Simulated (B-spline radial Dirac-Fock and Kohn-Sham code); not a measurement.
## Form factor and incoherent scattering function of Ds⁹⁴⁺

System: the Ds⁹⁴⁺ ion in the configuration [Ne] 3s2 3p4 (predicted ground configuration).

Model: relativistic Hartree-Fock (Dirac-Fock) wave functions, averaged over the configuration. Program: a B-spline atomic structure program. f₀ is the Fourier transform of the spherical electron density, S the Waller-Hartree incoherent function, and s = sin θ/λ.

```tsv
s (Å⁻¹)	f₀	S
0	16.000	0.000
0.05	15.998	0.002
0.1	15.993	0.009
0.15	15.984	0.020
0.2	15.971	0.036
0.25	15.955	0.056
0.3	15.935	0.080
0.35	15.911	0.109
0.4	15.884	0.142
0.45	15.854	0.179
0.5	15.820	0.220
0.6	15.742	0.315
0.7	15.650	0.425
0.8	15.546	0.549
0.9	15.429	0.687
1	15.301	0.838
1.1	15.161	1.000
1.2	15.010	1.173
1.4	14.680	1.545
1.6	14.316	1.945
1.8	13.923	2.364
2	13.508	2.794
2.5	12.414	3.871
3	11.308	4.890
3.5	10.259	5.809
4	9.313	6.618
5	7.797	7.938
6	6.732	8.959
```

f₀ starts at the number of electrons, 16, and has fallen to half at s ≈ 4.87 Å⁻¹. The sum of ⟨r²⟩ over the electrons is 0.09879 bohr².

Values without a named source are computed, but for edge energies of neutral atoms, which are taken from tables.
